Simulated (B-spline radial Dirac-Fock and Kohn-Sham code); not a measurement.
Calculated with a radial atomic solver, using Dirac-Fock (average of configuration) total-energy differences with a finite nucleus, the Breit interaction including its frequency dependence, and self-energy and vacuum-polarisation corrections. Free atoms and ions in their tabulated ground configurations, energies from the vacuum level.

Q: Order these levels by binding energy, lowest first.
A. Tb²⁺ 4p3/2
B. Mn⁵⁺ 2p3/2
C. Ra⁺ 4d3/2
D. Xe³⁺ 3d3/2
E. Rb⁶⁺ 3p3/2
F. Re³⁺ 4s

A: A (309.0 eV), E (340.9 eV), C (655.3 eV), F (673.6 eV), D (725.3 eV), B (748.5 eV).
